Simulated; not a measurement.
Species: Tl3+. Configuration: [Xe] 4f14 5d9.75 5f0.25 (fractional occupations, a model configuration). All-electron calculation, scalar-relativistic Kohn-Sham, BP86, spin-polarised, spherical densities, point nucleus; open shells are filled with parallel spins first (spin-orbit coupling, left out, can overturn this in heavy ions). Program: a radial shooting solver on a logarithmic mesh with Libxc functionals.

Local quantities along the radius. ELF = 1/(1 + alpha^2) is the electron localisation function; alpha = (tau - tau_W)/tau_unif compares the Pauli kinetic energy density with that of the uniform gas (summed over spins). tau is taken from the large components.

```
   r/bohr * ELF (the largest magnitude, 0.999, reaches the edge; | marks zero)
 0.001372 |                                                      *
 0.001889 |                                                      *
 0.002602 |                                                      *
 0.003583 |                                                      *
 0.004895 |                                                      *
 0.006741 |                                                     *
 0.009284 |                                                    *
  0.01278 |                                            *
  0.01747 |                          *
  0.02405 |                 *
  0.03312 |                            *
  0.04562 |                                       *
  0.06232 |                                  *
  0.08582 |                   *
   0.1182 |                             *
   0.1628 |                                      *
   0.2223 |                 *
   0.3062 |                           *
   0.4217 |                                      *
   0.5807 |                     *
   0.7933 |                      *
    1.093 |                                     *
    1.505 |                           *
    2.072 |         *
    2.831 |*
    3.898 *
    5.368 *
    7.393 *
     10.1 *
```

On this mesh the ELF has minima near r = 0.024, 0.086, 0.26, 0.68 bohr, which separate the shells, and maxima near 0.046 (0.73), 0.16 (0.70), 0.42 (0.71), 1.1 (0.69).

The run behind this took 0.34 s on one thread (processor not recorded).
